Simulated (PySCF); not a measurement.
## Db⁷⁸⁺: ionisation energy

Db⁷⁸⁺ [Ar] 3d9 (2D) → Db⁷⁹⁺ [Ar] 3d8 (3F), as a difference of total energies. All numbers are calculated (PySCF 2.14, the spin-free X2C one-electron Hamiltonian (Gaussian nucleus), in an uncontracted even-tempered set (16 s from 27 bohr⁻², ratio 2.5; 13 p from 36 bohr⁻², ratio 2.5; 7 d from 36 bohr⁻², ratio 2.5; 4 f from 140 bohr⁻², ratio 2.7; 3 g from 210 bohr⁻², ratio 2.7)). Correlated levels: outer shells: [Ne] frozen; virtual orbitals above 40 to 60 times the deepest correlated orbital energy dropped. The calculations carry no spin-orbit coupling.

| method | ionisation energy (eV) |
| --- | --- |
| UHF | 10763.6 |
| LDA | 10761.3 |
| PBE | 10759.9 |
| PBE0 | 10761.5 |
| r2SCAN | 10759.8 |
| TPSSh | 10758.5 |
| B2PLYP | 10762.8 |
| MP2 (outer shells) | 10765.5 |
| SCS-MP2 (outer shells) | 10765.2 |

Spin-orbit coupling is strong in these open shells (close to jj coupling). The scalar numbers leave it out and a first-order estimate fails, so it can dominate the gap to the real levels.

Breit and QED terms and the two-electron picture change are absent.

For comparison: 10610 ± 120 eV (theoretical estimate listed by NIST; NIST Atomic Spectra Database, ionization energies).
